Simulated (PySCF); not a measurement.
Cartesian coordinates in Å; atom numbers follow the order of the lines, from 1:
```xyz
3

Ge    0.005   -0.009   -0.748
H     1.133   -0.018    0.382
H    -1.138    0.027    0.367
```

Geometry: PBE0-D3(BJ)/def2-SVP; GIAO absolute shieldings from PySCF 2.14.0 with density-fitted response routines, gas phase, non-relativistic, averaged over equivalent atoms.

At PBE/pcSseg-1 (pcSseg-2 on Ge) (73 basis functions, 1.4 s wall time on 1 thread of an x86-64 server CPU, shared host):
```csv
atoms,σ (ppm)
Ge1,-547.9
H2/H3,17.07
```

Task: Predict the values at PBE0/pcSseg-1 (pcSseg-2 on Ge) on the same geometry.

Result: 
| atoms | σ at PBE0/pcSseg-1 (pcSseg-2 on Ge) | change |
| --- | --- | --- |
| Ge1 | -403.6 | +144.3 |
| H2/H3 | 17.49 | +0.42 |

The largest change is at Ge1 (germanium bonded to 2 H). Cost: 73 basis functions, 1.9 s wall time on 1 thread of an x86-64 server CPU, shared host.

Relativistic effects, spin–orbit coupling among them, are left out; they matter for Ge and for the light atoms bonded to it.
